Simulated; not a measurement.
[OsCp(CO)2(PF3)]+ (C7H5F3O2OsP⁺). Total charge 1; singlet. Geometry PBE-D4/def2-SVP, basis def2-TZVP.

```
run  HOMO (eV)  LUMO (eV)
  A     -12.33      -5.66
  B     -12.10      -5.91
  C     -11.46      -6.47
  D     -12.49      -5.55
  E     -11.25      -6.66
```

In the def2 sets Os takes a core potential; there is no spin–orbit coupling. B3LYP takes the VWN-RPA correlation.

**Question.** The runs used B3LYP, PBE, PBE0, r2SCAN, r2SCAN0. Estimate which is which.

**Answer.** A PBE0 (25 % exact exchange); B B3LYP (20 % exact exchange); C r2SCAN (0 % exact exchange); D r2SCAN0 (25 % exact exchange); E PBE (0 % exact exchange). Exact exchange lowers occupied and raises empty levels; among semilocal functionals meta-GGAs tend to open the gap a little, and such runs are hard to tell apart. The gap grows from 4.59 eV (PBE) to 6.94 eV (r2SCAN0).

Timing: 5 timed runs behind this (inputs of 19 atoms) took 18 to 50 s of wall time each (median 35 s), on 6 threads of Intel Xeon at 2.5 GHz. Of these: PBE-D4/def2-TZVP single point, 18 s. The hosts were shared, so the times are rough. The program was a development build.
